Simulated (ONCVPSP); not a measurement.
# Building the ONCV potential for polonium (PBE, fully relativistic).

ONCVPSP 4.0.1 input, shortened (lines: element, Z, core and valence counts, functional; n l f; lmax; l rc ep ncon nbas qcut; lloc lpopt rc5 dvloc0; l nproj debl; icmod fcfact rcfact), PBE, fully relativistic:

```
  Po 84.00   13    2        4      upf
    1    0    2.00
    2    0    2.00
    2    1    6.00
    3    0    2.00
    3    1    6.00
    3    2   10.00
    4    0    2.00
    4    1    6.00
    4    2   10.00
    4    3   14.00
    5    0    2.00
    5    1    6.00
    5    2   10.00
    6    0    2.00
    6    1    4.00
    2
    0    1.65    0.00    5   10    4.10
    1    1.80    0.00    5    8    4.60
    2    1.35    0.27    3    7    8.40
    2    5    1.35    0.00
    0    2    3.40
    1    2    3.20
    2    0    3.30
    2    0.60    1.10
```

Open shells are filled in proportion to 2j + 1.

All-electron outer shells of the reference configuration (PBE, scalar-relativistic, ld1.x):

| shell | level (eV) | outermost node (bohr) | outermost maximum (bohr) |
| --- | --- | --- | --- |
| 5p | -106.19 | 0.47 | 0.83 |
| 5d | -33.23 | 0.50 | 0.99 |
| 6s | -16.91 | 0.96 | 1.79 |
| 6p | -5.62 | 1.11 | 2.30 |

Is a potential produced?

No. ONCVPSP 4.0.1 stopped with "ERROR pspot: first pseudo wave function has node, program will stop": the optimised pseudo-wave of the first projector has a node, so the radial equation cannot be inverted for a potential. It happened in the p channel.

Time and hardware: the ONCVPSP run behind this lasted 1.1 s of wall time on one thread (processor not recorded).
